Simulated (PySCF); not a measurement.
Constitutional and geometric isomers with formula CH4OSi2. All species are isolated molecules in the gas phase. One relaxed conformer stands for each flexible species; it need not be the lowest. Strings in code marks are SMILES.

Level of theory: TPSSh-D3(BJ)/def2-TZVP // B3LYP-D3(BJ)/def2-TZVP run with PySCF. Delta-SCF ions had no search for a lower state. Excitations are Tamm–Dancoff values on a coarser integration grid. The basis has no diffuse functions, so Rydberg states are missing or too high.

```tsv
species	T1 excitation (TDA) (eV)	HOMO (eV)	S1 oscillator strength	vertical ionisation energy (Delta-SCF) (eV)
`O=C[SiH]=[SiH2]` (O–C–Si–Si torsion 21°)	___	-5.89	0.006	8.14
`[SiH2]=[Si]1CO1`	1.68	-6.11	___	8.38
`[SiH2]=C[SiH]=O` (O–Si–C–Si torsion 0°)	2.60	-6.73	0.000	–
`O=[Si]1C[SiH2]1`	2.56	-6.52	0.007	9.03
`O=C=[SiH][SiH3]`	___	-6.28	0.003	8.66
`C=[SiH][SiH]=O` (C–Si–Si–O torsion 180°)	1.96	-6.81	0.001	___
`C1=[SiH][SiH2]O1`	___	-5.72	0.125	8.15
`[SiH3]C1=[SiH]O1`	2.18	___	0.010	___
```

Some entries are withheld; supply them.


- `O=C[SiH]=[SiH2]` (O–C–Si–Si torsion 21°), T1 excitation (TDA) (eV): 1.43
- `[SiH2]=[Si]1CO1`, S1 oscillator strength: 0.058
- `O=C=[SiH][SiH3]`, T1 excitation (TDA) (eV): 2.83
- `C=[SiH][SiH]=O` (C–Si–Si–O torsion 180°), vertical ionisation energy (Delta-SCF) (eV): 9.14
- `C1=[SiH][SiH2]O1`, T1 excitation (TDA) (eV): 1.63
- `[SiH3]C1=[SiH]O1`, HOMO (eV): -6.07
- `[SiH3]C1=[SiH]O1`, vertical ionisation energy (Delta-SCF) (eV): 8.59
